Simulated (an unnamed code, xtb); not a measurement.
Species: AlN (charge 0, triplet). SMILES: [N]=[Al]
Structure (B3LYP-D3(BJ)/def2-TZVP (unnamed code) minimum search):
```
Al
N 1 1.7925
```
Charge 0, spin multiplicity 3.

Harmonic wavenumbers from GFN2-xTB (xtb, at its own minimum), cm⁻¹: 969.

Q: Give the harmonic wavenumbers at B3LYP-D3(BJ)/def2-TZVP (unnamed code, finite differences of forces, unscaled).

A: 744 cm⁻¹. Zero-point energy 1.1 kcal/mol.

Q: From these and the geometry, give the ideal-gas thermochemistry at 298.15 K and 1 atm (rigid rotor, harmonic oscillator).

A: Point group C∞v, rotational symmetry number 1. Rotational constants 17.06, 17.06 GHz. S(trans) 37.06, S(rot) 13.71, S(vib) 0.26, S(elec, spin only) 2.18, S 53.2 cal/(mol K). H(298) - H(0) 2.13 kcal/mol; G - E(el) -12.7 kcal/mol.
